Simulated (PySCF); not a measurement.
# Highest orbital energy against ionisation energy along group 16

Calculated with PySCF 2.14, no spin-orbit coupling. Each cell gives −ε(HOMO) / ΔSCF in eV; NIST values include spin-orbit coupling, (s) semi-empirical, (t) theoretical.

| species | UHF | LDA | PBE | PBE0 | r2SCAN | NIST (lowest levels) |
| --- | --- | --- | --- | --- | --- | --- |
| O²⁺ (aug-cc-pwCVDZ, non-relativistic) | 55.654 / 54.520 | 44.924 / 55.329 | 45.017 / 55.211 | 47.823 / 55.234 | 46.042 / 55.521 | 54.936 (s) |
| S²⁺ (aug-cc-pwCVDZ, non-relativistic) | 34.695 / 34.144 | 28.845 / 34.869 | 28.935 / 34.827 | 30.554 / 34.864 | 29.435 / 34.994 | 34.86 ± 0.04 (s) |
| Se²⁺ (aug-cc-pwCVDZ-PP with ECP10MDF, ECP) | 31.426 / 30.976 | 26.203 / 31.619 | 26.188 / 31.451 | 27.684 / 31.536 | 26.732 / 31.752 | 31.697 ± 0.019 |
| Te²⁺ (aug-cc-pwCVDZ-PP with ECP28MDF, ECP) | 27.316 / 26.933 | 23.032 / 27.680 | 22.962 / 27.472 | 24.243 / 27.536 | 23.396 / 27.670 | 27.84 ± 0.04 |
| Po²⁺ (aug-cc-pwCVDZ-PP with ECP60MDF, ECP) | 25.920 / 25.566 | 21.907 / 26.328 | 21.797 / 26.092 | 23.018 / 26.155 | 22.199 / 26.237 | 27.3 ± 0.7 (s) |

Task: How far is −ε(HOMO) from ΔSCF on average for each method, and why?

Result: UHF 0.57 eV; LDA -6.18 eV; PBE -6.03 eV; PBE0 -4.40 eV; r2SCAN -5.67 eV. Hartree-Fock orbital energies lack relaxation and so exceed the ΔSCF value; semilocal functionals have convex E(N) from self-interaction, so their HOMO lies far too high; exact exchange moves hybrids part of the way back.
